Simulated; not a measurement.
The numbers below are computed, except where a source is named.
Question: Coulomb parameter of the 4f shell of the terbium ion Tb2+ in the model configuration [Xe] 4f7 5d2, as a second difference U = [E(n + 0.5) + E(n - 0.5) - 2 E(n)] / (0.5)^2 with all orbitals relaxed. "Bare": the charge of the atom changes with n. "Screened": the 5d shell takes up the change at fixed total charge, which measures U(4f,4f) + U(5d,5d) - 2 U(4f,5d). Level of theory: scalar-relativistic Kohn-Sham, LDA (Slater exchange, Perdew-Wang correlation), spin-unpolarised, spherical densities, finite nucleus; Fermi nuclear charge, rms radius 5.06 fm (a radial shooting solver on a logarithmic mesh with Libxc functionals). Estimate both.

Answer: U(bare) = 18.151 eV, U(screened by 5d) = 5.771 eV, against the Slater integral F0(4f,4f) = 31.894 eV with frozen orbitals.

Run times: 5 timed runs behind this needed 0.13 s of wall time each, on one thread (processor not recorded).
